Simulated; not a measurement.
Species: Eu3+. Configuration: [Xe] 4f6. All-electron calculation, Dirac Kohn-Sham, LDA (Slater exchange, Perdew-Zunger correlation), spin-unpolarised, spherical densities, point nucleus; open shells fill j = l - 1/2 first. Program: a radial shooting solver on a logarithmic mesh with Libxc functionals.

Normalised radial functions P(r) = r R(r) (large component), r in bohr:

| r | 4p3/2 | 4d5/2 |
|---|---|---|
| 0.003683 | 0.0185 | 0.0002 |
| 0.004873 | 0.0306 | 0.0005 |
| 0.006447 | 0.0502 | 0.0012 |
| 0.008462 | 0.0799 | 0.0025 |
| 0.0112 | 0.1262 | 0.0055 |
| 0.01481 | 0.1934 | 0.0117 |
| 0.0196 | 0.2848 | 0.0244 |
| 0.02594 | 0.3966 | 0.0492 |
| 0.03404 | 0.5075 | 0.0938 |
| 0.04504 | 0.5827 | 0.1733 |
| 0.0596 | 0.5503 | 0.2994 |
| 0.07885 | 0.3356 | 0.4733 |
| 0.1035 | -0.0677 | 0.6583 |
| 0.1369 | -0.5665 | 0.7811 |
| 0.1812 | -0.8582 | 0.7009 |
| 0.2398 | -0.6175 | 0.3043 |
| 0.3147 | 0.1609 | -0.3472 |
| 0.4164 | 1.0808 | -1.0296 |
| 0.5509 | 1.4927 | -1.3656 |
| 0.729 | 1.2112 | -1.2107 |
| 0.9568 | 0.6511 | -0.7776 |
| 1.266 | 0.2206 | -0.3504 |
| 1.675 | 0.0445 | -0.1066 |
| 2.216 | 0.0048 | -0.0201 |
| 2.909 | 0.0002 | -0.0022 |
| 3.849 | 0.0000 | -0.0001 |
| 5.093 | 0.0000 | 0.0000 |

4p3/2: eigenvalue -280.42 eV, 2 radial nodes at r = 0.0995, 0.300 bohr, <r> = 0.608 bohr, 90 % of the charge inside 0.885 bohr. 4d5/2: eigenvalue -163.75 eV, 1 radial node at r = 0.275 bohr, <r> = 0.656 bohr, 90 % of the charge inside 0.987 bohr.

Run time: the run behind this took 0.21 s of wall time on one thread (processor not recorded).
